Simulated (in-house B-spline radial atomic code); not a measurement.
**Binding energies in the plutonium ion Pu³³⁺**

NIST's tabulated ground configuration is [Kr] 4d10 4f14 5s1; each binding energy is the energy of the ion with one electron taken from that subshell, relaxed, less that of the parent. All numbers are computed (Dirac-Hartree-Fock, average of configuration; Fermi nucleus of rms radius 5.8948 fm) with a radial B-spline atomic code at the basis-set limit, not measured. Energies include first-order Breit, QED and recoil terms.

```tsv
subshell	X-ray name	binding energy (eV)	-ε (eV)	relaxation (eV)
2p1/2	L2	23309.2	23473.7	52.6
3p1/2	M2	6567.4	6613.7	22.6
3p3/2	M3	5578.7	5610.9	19.3
3d3/2	M4	4985.2	5017.4	22.8
3d5/2	M5	4789.1	4817.5	21.7
4p1/2	N2	2358.1	2369.2	5.0
4p3/2	N3	2089	2095.9	3.7
4d3/2	N4	1813.2	1819.3	4.1
4d5/2	N5	1763.2	1768.2	3.7
4f5/2	N6	1401.2	1406.1	4.5
4f7/2	N7	1388	1392.5	4.3
5s	O1	1206	1208.7	0.5
```

Relaxation = -ε minus the binding energy without Breit, QED and recoil terms.

Problem. What does it cost to remove both a 3p1/2 and a 3d3/2 electron?

Solution. 11675 eV, which is 122.5 eV more than the two single binding energies together.

Cost: 23 timed runs behind this took 0.58 to 1.2 s of wall time each (median 0.67 s), on one thread (processor not recorded).
